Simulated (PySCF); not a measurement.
In (SMILES [In+]), charge +1, singlet (core potentials on In); PySCF with PBE0/def2-SVP, IEF-PCM(water).

This input is right and runs as meant.

Input for PySCF:
```python
from pyscf import gto, scf, dft, solvent

mol = gto.Mole()
mol.atom = '''
    In    0.00000000    0.00000000    0.00000000
'''
mol.basis = 'def2-svp'
mol.ecp = {'In': 'def2-svp'}
mol.charge = 1
mol.verbose = 4
mol.build()

mf = dft.RKS(mol)
mf.xc = 'pbe0'
mf = mf.PCM()
mf.with_solvent.method = 'IEF-PCM'
mf.with_solvent.eps = 78.3553
mf.kernel()
```

It converges to -190.01811 Eh.

Edit:
```diff
 mf.with_solvent.method = 'IEF-PCM'
-mf.with_solvent.eps = 78.3553
+mf.with_solvent.eps = 1.78
 mf.kernel()
```

Problem. Predict the outcome of the edited job.

Solution. The optical dielectric constant of water was typed for the static one. The run ends without an error, but with the wrong result: -189.95426 Eh against -190.01811 Eh for the correct input (40.07 kcal/mol).

Edit:
```diff
 mf = mf.PCM()
-mf.with_solvent.method = 'IEF-PCM'
+mf.with_solvent.method = 'IEFPCM-SMD'
 mf.with_solvent.eps = 78.3553
```

Problem. What does the program do after this edit?

Solution. The model's name is misspelt. The program stops before any SCF cycle: `RuntimeError: Unknown implicit solvent model: IEFPCM-SMD`.
